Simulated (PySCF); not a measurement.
# InMe2(malonaldehydate): computed shieldings and shifts

InMe2(malonaldehydate), C5H9InO2, point group C2.

Bonds: In1-C2, In1-C6, In1-O10, In1-O14, O10-C11, C11-C12, C12-C13, C13-O14. C2 carries H3, H4, H5; C6 carries H7, H8, H9; C11 carries H15; C12 carries H16; C13 carries H17.

GIAO calculations in PySCF 2.14.0 with density-fitted response routines on the PBE0-D3(BJ)/def2-SVP structure: isolated species, scalar relativity only through the core potential, equivalent atoms averaged; basis pcSseg-1 (def2-TZVP on In).

Q: Give the isotropic shieldings (ppm) with KT2, PBE0.

A: 
```csv
atoms,environment,KT2,PBE0
O10/O14,"oxygen bonded to C, In",-14.5,-22.0
C11/C13,"carbon bonded to C, O, H",9.6,-4.5
C12,"carbon bonded to 2 C, H",81.9,78.7
C2/C6,"carbon bonded to In, 3 H",189.4,193.5
H15/H17,"hydrogen on a carbon bonded to C, O",23.18,23.10
H16,hydrogen on a carbon bonded to 2 C,26.50,26.25
H3/H4/H5/H7/H8/H9,hydrogen on a carbon bonded to In,31.09,31.27
HOMO–LUMO gap (eV),–,3.37,5.27
```

Q: And the chemical shifts, against references computed in the same way?

A: 
```tsv
atoms	nucleus, reference	KT2	PBE0
O10/O14	$^{17}$O, H2O	345.2	356.6
C11/C13	$^{13}$C, TMS	173.6	188.9
C12	$^{13}$C, TMS	101.3	105.7
C2/C6	$^{13}$C, TMS	-6.2	-9.1
H15/H17	$^{1}$H, TMS	8.00	8.17
H16	$^{1}$H, TMS	4.68	5.01
H3/H4/H5/H7/H8/H9	$^{1}$H, TMS	0.09	0.00
```

Q: Which part of the shielding of O10/O14 depends on the functional?

A: Diamagnetic: KT2 403, PBE0 403 ppm; paramagnetic: KT2 -418, PBE0 -425 ppm. The diamagnetic part, set mainly by inner electrons, hardly moves; the paramagnetic part goes with low-lying magnetically allowed excitations and carries the spread.

In is described by an effective core potential, so it has no shielding of its own here; spin–orbit effects on the atoms bonded to it, which can be large, are absent, and the values of these neighbours are rough. Unscaled 17O shifts of doubly bonded oxygen tend to come out too high, by tens of ppm or more. Experimental scales use liquid or dissolved standards, which lie at an offset from isolated H2O (liquid H2O: subtract about 36 ppm).

Wall time of the runs with 17 atoms in the input: PBE0/pcSseg-1 In:def2-TZVP NMR shielding, 43 s; KT2/pcSseg-1 In:def2-TZVP NMR shielding, 48 s. They ran on one thread of Arm Neoverse V2. The times give a sense of scale, and aren't a controlled comparison. The hosts were shared with other jobs.
